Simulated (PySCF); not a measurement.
Choosing a molecule for a target property.

Species are written as SMILES; each is one conformer at its optimised geometry, gas phase, non-relativistic unless stated; the electronic structure was computed with PySCF and density fitting.

The conformers computed, where there is a choice (atom-mapped SMILES and torsion angles):
- `[CH3:1][C:2]([CH3:3])([CH3:4])[NH2:5]`: H–N5–C2–C1 -59°, H–N5–C2–C1 60°
- `[CH2:1]=[N:2]/[CH:3]=[CH:4]\[CH2:5][C:6]([CH3:7])=[O:8]`: C1–N2–C3–C4 -179°, C3–C4–C5–C6 98°, C4–C5–C6–C7 -88°

The conformers of `[H]/N=C\[C@H]1CC=COC1`, `N#C[C@H]1CCCOC1`, `N#CC[C@@H]1CCCO1` and `O=C[C@@H]1CC=NCC1` aren't listed.

**Question.** Wanted: HOMO–LUMO gap above 7.6 eV (B3LYP/def2-SVPD) and lowest triplet excitation (Tamm–Dancoff) above 5 eV (TDA B3LYP/def2-SVPD), at GFN2-xTB geometries. Which candidate meets both?
A. `[H]/N=C\[C@H]1CC=COC1`
B. `N#C[C@H]1CCCOC1`
C. `NC(C)(C)C`
D. `N(/C=C\CC(C)=O)=C`
E. `C1CC[C@H](O1)CC#N`
F. `O=C[C@@H]1CC=NCC1`

**Answer.** B. Computed values:
```
              species  HOMO–LUMO gap  lowest triplet excitation (Tamm–Dancoff)
    N(/C=C\CC(C)=O)=C        4.82 eV                                   3.08 eV
    O=C[C@@H]1CC=NCC1        5.35 eV                                   3.69 eV
[H]/N=C\[C@H]1CC=COC1        6.10 eV                                   4.32 eV
            NC(C)(C)C        6.86 eV                                   5.70 eV
    C1CC[C@H](O1)CC#N        7.36 eV                                   6.20 eV
      N#C[C@H]1CCCOC1        7.81 eV                                   6.46 eV
```

Run times: 6 timed runs behind this (TDDFT B3LYP/def2-SVPD; inputs of 16 to 17 atoms) took 39 s to 2.3 min of wall time each (median 68 s), on one thread of Arm Neoverse V1 or Intel Xeon at 2.5 GHz (where recorded). Some hosts were shared with other jobs.
